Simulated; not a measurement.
The ytterbium ion Yb3+, configuration [Xe] 4f13. All-electron calculation, Dirac Kohn-Sham, PBE, spin-unpolarised, spherical densities, finite nucleus; open shells are shared between the two j in proportion to 2j + 1; Fermi nuclear charge, rms radius 5.3108 fm. Program: a radial shooting solver on a logarithmic mesh with Libxc functionals.

Spin-orbit splittings of the eigenvalues, e(l+1/2) - e(l-1/2), with zeta = 2 splitting/(2l+1) and mean radii in bohr:

shell  occ.  splitting (eV)  zeta (eV)  <r> j=l-1/2  <r> j=l+1/2
2p        6            1047      698.0      0.06872      0.07622
3p        6           222.2      148.1       0.2061       0.2201
3d       10           48.54      19.42       0.1935       0.1978
4p        6           50.40      33.60       0.4952       0.5274
4d       10           9.198      3.679       0.5521       0.5635
4f       13           1.397     0.3992       0.7251       0.7388
5p        6           6.654      4.436        1.321        1.421

Cost: the run behind this took 0.14 s on one thread (processor not recorded).
